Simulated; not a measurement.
Values are calculated unless marked as measured or tabulated.
The tellurium ion Te3+, 49 electrons, occupied as [Kr] 4d10 5s2 5p1 (the NIST ground configuration).

Code: a radial shooting solver on a logarithmic mesh with Libxc functionals. Model: Dirac Kohn-Sham, PBE, spin-unpolarised, spherical densities, point nucleus; open shells fill j = l - 1/2 first.

Energy parts (eV):
| part | energy |
|---|---|
| total | -184896.621 |
| kinetic | 195553.547 |
| electron-nucleus | -447674.393 |
| Hartree | 71990.804 |
| exchange-correlation | -4766.579 |

Orbitals (lengths in bohr, moments of r in powers of bohr; r(90%) holds 90 % of the orbital's charge):
orbital	occ.	eigenvalue (eV)	r(90%)	<r>	<1/r>	small-component weight
1s1/2	2	-31638.16	0.0500	0.02781	55.58	3.66e-02
2s1/2	2	-4876.356	0.185	0.1194	12.94	7.80e-03
2p1/2	2	-4570.594	0.165	0.1008	12.93	7.83e-03
2p3/2	4	-4296.092	0.173	0.1064	11.96	7.45e-03
3s1/2	2	-995.2064	0.473	0.3218	4.603	2.29e-03
3p1/2	2	-869.5231	0.470	0.3122	4.513	2.24e-03
3p3/2	4	-818.3571	0.486	0.3236	4.275	2.13e-03
3d3/2	4	-596.7451	0.464	0.2946	4.127	2.01e-03
3d5/2	6	-586.0462	0.469	0.2983	4.066	1.98e-03
4s1/2	2	-194.9299	1.10	0.7643	1.836	6.43e-04
4p1/2	2	-151.7240	1.17	0.8009	1.723	5.82e-04
4p3/2	4	-141.9975	1.21	0.8294	1.647	5.49e-04
4d3/2	4	-72.9999	1.46	0.9580	1.387	4.09e-04
4d5/2	6	-71.5188	1.48	0.9696	1.368	4.00e-04
5s1/2	2	-42.5573	2.76	1.922	0.6790	1.22e-04
5p1/2	1	-32.3407	3.17	2.185	0.5910	9.49e-05
5p3/2	0	-31.1220	3.26	2.255	0.5700	8.98e-05

The highest occupied level is 5p1/2 at -32.341 eV. Summed over all electrons, <r^2> = 32.59 bohr^2, which gives a Langevin (diamagnetic) susceptibility term of -25.8 x 10^-6 cm^3/mol.

Run time: the run behind this took 0.15 s (wall time) on one thread (processor not recorded).
